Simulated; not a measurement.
Input (CAM-B3LYP/def2-TZVPD):

Input:
```yaml
crystal:
  periodic: [false, false, false]
  atoms:
    - {symbol: Sc, position_ang: [0.00000000, 0.00000000, 0.00000000]}
basis:
  gaussian:
    orbitals: def2-TZVPD
hamiltonian:
  xc: {name: CAM-B3LYP}
total_charge: -1
magnetization: {spin_polarized: true, initial_magnetization: 2}
scf: {lower_state_search: full}
```

End of the output:

```
mean field evaluation 4: about -20691.6805 eV, gradient 3.1e1 eV
mean field evaluation 8: about -20696.0087 eV, gradient 1.7e1 eV
mean field evaluation 16: about -20697.7449 eV, gradient 5.9e-3 eV
mean field evaluation 32: about -20697.9197 eV, gradient 1.6e-3 eV
mean field evaluation 64: about -20696.2872 eV, gradient 1.2e-4 eV
mean field evaluation 96: about -20697.9080 eV, gradient 6.5e-1 eV
mean field evaluation 128: about -20697.9052 eV, gradient 1.5e-1 eV
mean field evaluation 160: about -20697.8795 eV, gradient 6.8e-1 eV
mean field evaluation 192: about -20697.9198 eV, gradient 3.4e-4 eV
mean field evaluation 224: about -20697.9196 eV, gradient 6.5e-3 eV
mean field evaluation 256: about -20697.9152 eV, gradient 1.1e-1 eV
mean field evaluation 288: about -20696.2346 eV, gradient 9.2e0 eV
mean field evaluation 320: about -20697.8110 eV, gradient 1.8e0 eV
mean field evaluation 352: about -20697.7448 eV, gradient 3.2e-2 eV
mean field evaluation 384: about -20697.9197 eV, gradient 4.7e-2 eV
mean field evaluation 416: about -20697.9197 eV, gradient 3.1e-2 eV
mean field evaluation 448: about -20697.9198 eV, gradient 1.3e-3 eV
mean field evaluation 480: about -20697.9198 eV, gradient 2.7e-4 eV
mean field evaluation 512: about -20697.9105 eV, gradient 5.2e-2 eV
mean field evaluation 544: about -20697.7448 eV, gradient 2.5e-2 eV
mean field evaluation 576: about -20697.9146 eV, gradient 6.9e-1 eV
mean field evaluation 608: about -20697.9197 eV, gradient 8.0e-3 eV
mean field evaluation 640: about -20697.8553 eV, gradient 3.0e0 eV
mean field evaluation 672: about -20697.9198 eV, gradient 1.9e-5 eV
mean field evaluation 704: about -20697.7105 eV, gradient 8.6e-1 eV
mean field evaluation 736: about -20697.8871 eV, gradient 2.0e0 eV
mean field evaluation 768: about -20697.9197 eV, gradient 2.0e-4 eV
mean field -20697.91980511 eV, -760.6345232840 hartree, gradient 1.8e-6 eV, S^2 2.016729; 29 other end points of the search recorded, 0 dependent functions left out
reference -20697.91987070 eV, -760.6345256942 hartree; 12, 10 occupied and 36, 38 virtual orbitals, 300 factors
Total energy: -20697.91987070 eV, -760.6345256942 hartree
```
